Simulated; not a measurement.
C₂H₆GeOSi, SMILES `C#C[O][GeH2][SiH3]`, relaxed with RKS PBE0-D4/def2-TZVP in the Gaussian-basis code of the program from a PBE-D4/def2-SVP geometry. The force threshold is 0.005 eV/Å; the program also tests the step.

Total charge 0; spin multiplicity 1.

Start:

```xyz
11

C     0.027    1.011    2.336
C    -0.434    1.319    1.241
O    -0.916    1.636    0.082
Ge   -0.617    0.448   -1.339
Si    0.677   -1.367   -0.453
H     0.413    0.783    3.317
H    -2.046    0.088   -1.826
H     0.089    1.324   -2.408
H     1.992   -0.862    0.060
H    -0.098   -2.088    0.608
H     0.913   -2.292   -1.619
```

| step | energy (eV) | largest force (eV/Å) | largest move (Å) |
| --- | --- | --- | --- |
| 1 | -68599.2175 | 1.713 | 0.000 |
| 2 | -68599.2790 | 0.270 | 0.056 |
| 3 | -68599.2822 | 0.059 | 0.018 |
| 4 | -68599.2824 | 0.036 | 0.008 |
| 5 | -68599.2825 | 0.020 | 0.006 |
| 6 | -68599.2825 | 0.002 | 0.006 |

End:

```xyz
11

C     0.017    1.001    2.297
C    -0.431    1.309    1.224
O    -0.905    1.630    0.075
Ge   -0.612    0.453   -1.313
Si    0.676   -1.358   -0.445
H     0.398    0.765    3.260
H    -2.028    0.091   -1.789
H     0.087    1.316   -2.375
H     1.979   -0.865    0.058
H    -0.085   -2.071    0.607
H     0.903   -2.272   -1.598
```

Hardware: 4 threads of a server CPU on a shared host. Wall time 35 s, peak host memory 0.67 GiB.
